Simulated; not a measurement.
Input (revPBE/def2-TZVPD):

Input:
```yaml
crystal:
  periodic: [false, false, false]
  atoms:
    - {symbol: Li, position_ang: [-1.20992950, -0.69939566, -1.04594388]}
    - {symbol: C, position_ang: [0.37372186, 0.21602865, 0.32307013]}
    - {symbol: H, position_ang: [0.76040696, -0.71883287, 0.71460086]}
    - {symbol: H, position_ang: [-0.30744477, 0.79479214, 0.93775102]}
    - {symbol: H, position_ang: [0.93449518, 0.72605576, -0.45294105]}
basis:
  gaussian:
    orbitals: def2-TZVPD
hamiltonian:
  xc: {name: revPBE}
total_charge: 1
magnetization: {spin_polarized: true, initial_magnetization: 1}
output: {forces: true}
```

Output:

```
Functional definition: revPBE
integrals: 0.01 GiB planned
492 factors; their error is unknown
mean field: 0.19 GiB planned
mean field evaluation 1: about -1271.7329 eV, gradient 4.9e1 eV
mean field evaluation 2: about -1260.6058 eV, gradient 5.6e1 eV
mean field evaluation 4: about -1282.9573 eV, gradient 5.4e-1 eV
mean field evaluation 8: about -1282.9396 eV, gradient 5.8e-2 eV
mean field evaluation 16: about -1282.9396 eV, gradient 1.1e-5 eV
mean field -1282.93959500 eV, -47.1471605084 hartree, gradient 1.1e-5 eV, S^2 0.753508; 0 other end points of the search recorded, 0 dependent functions left out
the calculation of the forces begins
reference -1282.93964005 eV, -47.1471621639 hartree; 6, 5 occupied and 75, 76 virtual orbitals, 492 factors
Total energy: -1282.93964005 eV, -47.1471621639 hartree
Atom 0 at    -1.209930    -0.699396    -1.045944 Å, force    -0.034172    -0.019753    -0.029541 eV/Å
Atom 1 at     0.373722     0.216029     0.323070 Å, force    -0.001613    -0.000948    -0.001393 eV/Å
Atom 2 at     0.760407    -0.718833     0.714601 Å, force     0.099478    -0.282905     0.102820 eV/Å
Atom 3 at    -0.307445     0.794792     0.937751 Å, force    -0.214328     0.161902     0.168395 eV/Å
Atom 4 at     0.934495     0.726056    -0.452941 Å, force     0.150635     0.141703    -0.240281 eV/Å
Dipole moment:    -0.930849    -0.538074    -0.804688 e Å
```
